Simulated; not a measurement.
Series: Si29H36 with surface Si-H replaced by Si-OH. All species are isolated molecules in the gas phase. Each species was relaxed from one start; no search for lower structures was made at this level. All members: neutral, multiplicity 1. Level: PBE-D3(BJ)/def2-SVP.

```
species                                                        k (number of OH groups)  HOMO–LUMO gap (eV)
-------------------------------------------------------------  -----------------------  ------------------
Si29H36 nanodot                                                                      0                3.78
Si29H35(OH)1 nanodot, groups spread as far apart as possible                         1                3.55
Si29H34(OH)2 nanodot, groups spread as far apart as possible                         2                3.46
Si29H32(OH)4 nanodot, groups spread as far apart as possible                         4                3.46
Si29H30(OH)6 nanodot, groups spread as far apart as possible                         6            withheld
Si29H27(OH)9 nanodot, groups spread as far apart as possible                         9                2.64
Si29H24(OH)12 nanodot, groups spread as far apart as possible                       12                2.30
```

Fit HOMO–LUMO gap = a + b·x to the 6 complete rows by least squares, with x = k, the number of OH groups. Give a, b and the rms residual, and predict the withheld value.

Means of the 6 rows: x̄ = 4.6667, ȳ = 3.1983 eV. Σ(x − x̄)² = 115.33 and Σ(x − x̄)(y − ȳ) = -13.883, so b = -0.120 and a = ȳ − b·x̄ = 3.758 eV. The rms residual is 0.088 eV. At x = 6 the line gives 3.04 eV. The run for Si29H30(OH)6 nanodot, groups spread as far apart as possible gave 3.01 eV, so the line is off by 0.03 eV, within twice the rms residual.

Codes: unnamed code.
